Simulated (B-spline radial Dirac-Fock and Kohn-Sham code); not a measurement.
# Core-hole lifetimes of Ce⁺

System: Ce⁺, [Xe] 4f1 5d1 6p1 (an excited configuration).

Input of the calculation (task.json; shells as n, l, electrons):

```json
{"items": [{
  "Z": 58,
  "q": 1,
  "cfg": [[1, 0, 2], [2, 0, 2], [2, 1, 6], [3, 0, 2], [3, 1, 6], [3, 2, 10], [4, 0, 2], [4, 1, 6], [4, 2, 10], [4, 3, 1], [5, 0, 2], [5, 1, 6], [5, 2, 1], [6, 1, 1]],
  "A": 140,
  "rrms": 4.8771,
  "do": ["binding", "quiet", "decay"],
  "holes": ["K", "L1", "L2", "L3", "M1", "M2", "M3", "M4", "M5", "N1", "N2", "N3", "N4", "N5"]
}]}
```

Launch: `python xray_run.py task.json out`

Level of theory: independent-particle radiative and Coulomb Auger rates from relativistic LDA hole-state orbitals, with Dirac-Fock energies; a radial B-spline solver.

Partial widths are in eV. Coster-Kronig decay leaves a hole in the same principal shell; its rates are the weakest part of the model, often 1.5 to 2.5 times too large and more for N holes. Holes without an open Auger channel, or with an unreliable SCF state, are not listed.

```tsv
hole	radiative	Auger	Coster-Kronig	total	fluorescence yield	lifetime (fs)
K	13.5	1.30	0	14.8	0.912	0.0445
L1	0.246	1.62	2.11	3.97	0.0619	0.166
L2	0.407	2.45	0.608	3.47	0.118	0.190
L3	0.382	2.83	0	3.21	0.119	0.205
M1	0.00762	0.583	9.24	9.83	0.000775	0.0669
M2	0.00752	0.663	5.17	5.84	0.00129	0.113
M3	0.00759	0.704	5.26	5.97	0.00127	0.110
M4	0.000952	0.768	0.000616	0.770	0.00124	0.855
M5	0.000857	0.784	0	0.785	0.00109	0.839
N1	0.000242	0.0992	7.36	7.46	3.24e-05	0.0883
N2	0.000474	0.104	3.18	3.28	0.000145	0.201
N3	0.000367	0.109	3.57	3.68	9.98e-05	0.179
N4	4.80e-05	0.108	0.144	0.251	0.000191	2.62
N5	4.34e-05	0.111	0.145	0.257	0.000169	2.56
```
